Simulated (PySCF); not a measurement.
Species: ReCp(CO)2(PH3), C7H8O2PRe (singlet state).
Bonds: Re1–C2, Re1–C3, Re1–C4, Re1–C5, Re1–C6, Re1–C12, Re1–C14, Re1–P16, C2–C3, C2–C6, C3–C4, C4–C5, C5–C6, C12–O13, C14–O15. Hydrogens: H7 on C2; H8 on C3; H9 on C4; H10 on C5; H11 on C6; H17, H18, H19 on P16.

NICS = −σ at a ghost point: NICS(0) at the centroid of the ring atoms, NICS(1) 1 Å to either side along the normal of their mean plane, zz for the tensor component along that normal. Level: GIAO PBE0/pcSseg-1 (def2-TZVP on Re) (PySCF, non-relativistic apart from core potentials, gas phase) on the PBE0-D3(BJ)/def2-SVP geometry, one conformer. Atoms past krypton carry core potentials. Spin–orbit coupling is left out although an atom past zinc is present.

Ring bond lengths (Å), with Mayer bond orders in brackets: C2–C3 1.428 (1.19), C3–C4 1.420 (1.24), C4–C5 1.434 (1.18), C5–C6 1.424 (1.23), C6–C2 1.431 (1.19).

Q: Give the NICS values of each ring in ppm.

A: 
```
          ring                   type  NICS(0)  NICS(1), two faces  NICS(1)zz, two faces  rms pucker (Å)  centre to ring atoms, mean (Å)
C2–C3–C4–C5–C6  5-membered carbocycle    -26.1       -49.7 / -12.5         -50.1 / -32.2            0.01                            1.21
```

Q: What can be read from them?

A: 
- C2–C3–C4–C5–C6: mean NICS(1)zz -41.1 ppm, shielded. C2, C3, C4, C5, C6 have four or more neighbours; no verdict on aromaticity is drawn. The two faces differ by 17.9 ppm, so no symmetry operation interchanges them.

Q: How do the values depend on the level or the medium?

A: 
```
                                  level  NICS(0), C2–C3–C4–C5–C6  mean NICS(1)zz, C2–C3–C4–C5–C6
   PBE0/pcSseg-1 (def2-TZVP on Re), gas                    -26.1                           -41.1
wB97X-D/pcSseg-1 (def2-TZVP on Re), gas                    -26.1                           -40.6
```

The geometry is the same throughout.

Wall time of the runs with 19 atoms in the input: PBE0/pcSseg-1 Re:def2-TZVP NMR shielding, 73 s; wB97X-D/pcSseg-1 Re:def2-TZVP NMR shielding, 77 s. They ran on one thread of Arm Neoverse V2. This isn't a like-for-like benchmark. The machines were shared with other jobs, which can slow a run.
